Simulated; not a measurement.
Values are calculated unless marked as measured or tabulated.
Species: Hs+. Configuration: [Rn] 5f14 6d5 7s2 (the NIST ground configuration).

Code: a radial shooting solver on a logarithmic mesh with Libxc functionals. Model: Dirac Kohn-Sham, BP86, spin-unpolarised, spherical densities, point nucleus; open shells are shared between the two j in proportion to 2j + 1.

Energy parts (hartree):
total: -42968.3351
kinetic: 60020.9828
electron-nucleus: -117786.3928
Hartree: 15455.2791
exchange-correlation: -658.2042

Orbitals (lengths in bohr, moments of r in powers of bohr):
\begin{tabular}{lrrrrr}
orbital & occ. & eigenvalue (hartree) & <r^4> & <1/r> & <r> \\ \hline
1s1/2 & 2 & -6413.585 & 7.714e-08 & 173.9 & 0.01044 \\
2s1/2 & 2 & -1280.511 & 9.518e-06 & 45.86 & 0.04296 \\
2p1/2 & 2 & -1239.078 & 5.136e-06 & 45.51 & 0.03382 \\
2p3/2 & 4 & -913.1236 & 0.00001386 & 27.52 & 0.04655 \\
3s1/2 & 2 & -339.3807 & 0.0003421 & 16.13 & 0.1134 \\
3p1/2 & 2 & -320.9492 & 0.0002816 & 15.95 & 0.1055 \\
3p3/2 & 4 & -242.7598 & 0.0005763 & 11.16 & 0.1282 \\
3d3/2 & 4 & -216.3016 & 0.0003496 & 11.06 & 0.1095 \\
3d5/2 & 6 & -202.4051 & 0.0004210 & 10.30 & 0.1158 \\
4s1/2 & 2 & -94.94036 & 0.006498 & 6.859 & 0.2439 \\
4p1/2 & 2 & -86.34812 & 0.006378 & 6.717 & 0.2403 \\
4p3/2 & 4 & -64.40730 & 0.01186 & 5.086 & 0.2822 \\
4d3/2 & 4 & -51.68870 & 0.01141 & 4.917 & 0.2742 \\
4d5/2 & 6 & -48.02978 & 0.01330 & 4.647 & 0.2856 \\
4f5/2 & 6 & -31.30291 & 0.01129 & 4.427 & 0.2655 \\
4f7/2 & 8 & -30.24372 & 0.01213 & 4.326 & 0.2709 \\
5s1/2 & 2 & -23.80087 & 0.09784 & 3.144 & 0.4867 \\
5p1/2 & 2 & -20.11597 & 0.1096 & 3.019 & 0.4978 \\
5p3/2 & 4 & -14.03563 & 0.2051 & 2.387 & 0.5824 \\
5d3/2 & 4 & -8.85502 & 0.2854 & 2.177 & 0.6226 \\
5d5/2 & 6 & -7.98241 & 0.3378 & 2.066 & 0.6491 \\
6s1/2 & 2 & -4.21724 & 1.937 & 1.356 & 1.024 \\
6p1/2 & 2 & -2.99133 & 2.782 & 1.232 & 1.111 \\
5f5/2 & 6 & -2.01270 & 0.9666 & 1.649 & 0.7932 \\
6p3/2 & 4 & -1.86083 & 6.369 & 0.9601 & 1.359 \\
5f7/2 & 8 & -1.84776 & 1.083 & 1.604 & 0.8138 \\
7s1/2 & 2 & -0.58615 & 84.47 & 0.4915 & 2.593 \\
6d3/2 & 2 & -0.57148 & 29.00 & 0.6847 & 1.882 \\
6d5/2 & 3 & -0.49319 & 39.19 & 0.6346 & 2.021 \\
\end{tabular}

The highest occupied level is 6d5/2 at -13.420 eV. For comparison, the ionisation energy in NIST's Atomic Spectra Database is 18.2 eV (semi-empirical). In exact Kohn-Sham theory the highest level is minus the ionisation energy, but local and semilocal functionals leave it too shallow, through self-interaction and a potential that decays too fast; potentials with the right tail come closer. Summed over all electrons, <r^2> = 71.84 bohr^2, which gives a Langevin (diamagnetic) susceptibility term of -56.9 x 10^-6 cm^3/mol. The density falls to 0.001 e/bohr^3 at r = 4.31 bohr.

Beside tabulated values, note that spin-unpolarised runs miss the spin-polarisation part of the exchange energy of open shells.

Run time: the run behind this took 0.26 s on one thread (processor not recorded).
